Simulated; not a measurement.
Task: The mean radii <r> (bohr) of the occupied orbitals of an atom or ion are listed with their occupations. Method: Dirac Kohn-Sham, PBE, spin-unpolarised, spherical densities, finite nucleus; Fermi nuclear charge, rms radius of each element as measured or else 0.836 A^(1/3) + 0.57 fm; computed with a radial shooting solver on a logarithmic mesh with Libxc functionals.

orbital  occ.      <r>
1s1/2       2  0.01498
2s1/2       1  0.05993

Name the element and its charge. Open shells, if any, fill j = l - 1/2 first.

Result: Z = 86, radon, charge +83: Rn83+ in [He] 2s1. The 1s radius gives Z: for a bare nucleus <r> = (2 gamma + 1)/(2Z) with gamma = sqrt(1 - (Z/c)^2), 0.01487 bohr for Z = 86, and screening makes it slightly larger (0.01498 here). The occupations add up to 3, and the charge is Z minus that.

The run behind this took 0.02 s of wall time on one thread (processor not recorded).
